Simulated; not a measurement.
Reaction (formal exchange of groups at a Zn–C bond): `[SiH3]C1N=[C]1[ZnH]` + `C[SiH2]O` → `O[SiH2][CH2][ZnH]` + `[SiH3]C1C=N1`

Program: an electronic-structure code. Geometries: PBE0-D4/def2-TZVP. ΔE: electronic, gas phase. CBS: MP2 limit from def2 TZ/QZ plus the TZ coupled-cluster correction, frozen cores. This one scheme is used for every species. Functionals use def2-TZVPP. Scalar relativity is left out up to krypton. One conformer a species, not always the lowest.

```csv
species,PBE energy (Eh)
`[SiH3]C1N=[C]1[ZnH]`,-2202.23572
`C[SiH2]O`,-406.24600
`O[SiH2][CH2][ZnH]`,-2185.36418
`[SiH3]C1C=N1`,-423.10985
```

Problem. Work out ΔE.

Solution. ΔE = (-2185.36418) + (-423.10985) − (-2202.23572) − (-406.24600) = 0.00769 Eh = +4.8 kcal/mol. CCSD(T)/CBS gives +4.3 kcal/mol.

Largest T1 diagnostic among the species: 0.015.

In def2-TZVPP, CCSD(T) changes the Hartree–Fock value by −2.6 kcal/mol (the triples alone add −0.3 kcal/mol) and MP2 by −2.6 kcal/mol.

Wall-clock times of runs on species here: PBE0-D4/def2-TZVP vibrational analysis (2 runs), 98 s to 2.1 min each. They ran on 2 threads of Arm Neoverse V2 (where recorded). Some shared hosts; development build.
